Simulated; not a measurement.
Cl₃Te (SMILES Cl[Te](Cl)Cl), doublet, geometry from GFN2-xTB (the spin is typed, not shown lowest) (all electrons, no relativity). Base run: SVWN5/3-21G.

The input:
Input:
```yaml
crystal:
  periodic: [false, false, false]
  atoms:
    - {symbol: Te, position_ang: [0.24251408, 0.09021167, 0.37458785]}
    - {symbol: Cl, position_ang: [2.09821989, -0.02188028, -1.22814728]}
    - {symbol: Cl, position_ang: [-1.70711670, -0.93683014, 1.45583415]}
    - {symbol: Cl, position_ang: [-1.13291096, 0.68276885, -1.37348501]}
basis:
  gaussian:
    orbitals: 3-21G.json
hamiltonian:
  xc: {name: SVWN5}
magnetization: {spin_polarized: true, initial_magnetization: 1}
```
The basis file holds 3-21G in the JSON format of the Basis Set Exchange.

The base run was repeated with changes; each row names its change, and settings that it needs were set with it.

| change | ΔE vs base (kcal/mol) | <S^2> |
|---|---|---|
| base | 0.000 | 0.750 |
| charge = 2; multiplicity = 2 | 600.8 | 0.754 |
| charge = 1; multiplicity = 3 | 249.7 | 2.002 |
| reference = restricted open-shell | 0.046 | 0.750 |
| charge = -1; multiplicity = 1 | -70.5 | 0.000 |
| charge = 0; multiplicity = 4 | 83.8 | 3.751 |
| charge = 0; multiplicity = 6 | 186.3 | 8.751 |
| charge = 1; multiplicity = 1 | 218.1 | 0.000 |
| charge = 1; multiplicity = 3; reference = restricted open-shell | 249.9 | 2.000 |

All states are at the same geometry, so the differences are vertical. Another spin state of an ion may lie lower. Anions depend strongly on diffuse functions, and one that lies above the neutral species isn't bound at this level. A row whose <S^2> is well above S(S+1) is a mixture of spin states.
